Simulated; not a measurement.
InCp* (C₁₀H₁₅In), relaxed as a singlet with RKS PBE-D4/def2-SVP, starting from the GFN2-xTB geometry. Force threshold 0.03 eV/Å.

In the def2 sets In takes a core potential; there is no spin–orbit coupling.

Start:

```xyz
26

In    0.8473    0.7067    2.0769
C     0.8869    2.2308   -1.2257
C     0.4288    1.0232   -0.4650
C     1.1390   -0.1946   -0.3413
C     2.4712   -0.4921   -0.9609
C     0.2999   -1.1239    0.3182
C     0.5917   -2.5789    0.5313
C    -0.9289   -0.4805    0.6007
C    -2.1526   -1.1439    1.1577
C    -0.8495    0.8467    0.1158
C    -1.9740    1.8368    0.0647
H     0.6000    2.1567   -2.2769
H     1.9722    2.3307   -1.1821
H     0.4405    3.1402   -0.8212
H     2.9653   -1.3178   -0.4485
H     3.1268    0.3798   -0.9199
H     2.3527   -0.7714   -2.0103
H     0.0801   -2.9540    1.4189
H     0.2542   -3.1693   -0.3233
H     1.6618   -2.7499    0.6546
H    -1.8833   -1.9278    1.8672
H    -2.7393   -1.6031    0.3589
H    -2.7909   -0.4228    1.6696
H    -2.6880    1.6599    0.8696
H    -2.5113    1.7598   -0.8834
H    -1.6007    2.8588    0.1544
```

(1) Estimate the energy that the relaxation releases and the steps that it takes.

(2) Does the start keep its bonding and symmetry?

(3) Predict the relaxed structure.

Answers

(1) 4.7 kcal/mol, in 6 steps; 12 s on 2 threads of AMD EPYC 7R13 on a shared host and a share (18 GiB) of an NVIDIA H100 80GB HBM3. No frequencies were taken in this run, so the end may be a saddle point.

(2) By distances, no bond broke or formed. The bond that changes most is In1–C3, from 2.60 to 2.72 Å (atoms count from 1). Point group Cs at the start, Cs at the end, both within 0.05 Å.

(3) 
Cartesian coordinates in Å:
```
In 0.884 0.733 2.171
C 0.895 2.253 -1.238
C 0.430 1.037 -0.491
C 1.152 -0.203 -0.366
C 2.499 -0.498 -0.961
C 0.297 -1.150 0.303
C 0.598 -2.604 0.528
C -0.953 -0.495 0.591
C -2.176 -1.152 1.166
C -0.871 0.856 0.100
C -1.993 1.855 0.073
H 0.618 2.200 -2.315
H 1.997 2.371 -1.199
H 0.447 3.185 -0.840
H 3.028 -1.304 -0.415
H 3.160 0.392 -0.962
H 2.412 -0.832 -2.019
H 0.079 -3.005 1.422
H 0.271 -3.226 -0.336
H 1.682 -2.790 0.662
H -1.919 -1.958 1.882
H -2.799 -1.618 0.370
H -2.826 -0.429 1.699
H -2.703 1.705 0.911
H -2.584 1.776 -0.867
H -1.625 2.899 0.132
```
Bond lengths: 10 × C–C 1.44 to 1.50 Å; 15 × C–H 1.11 Å.
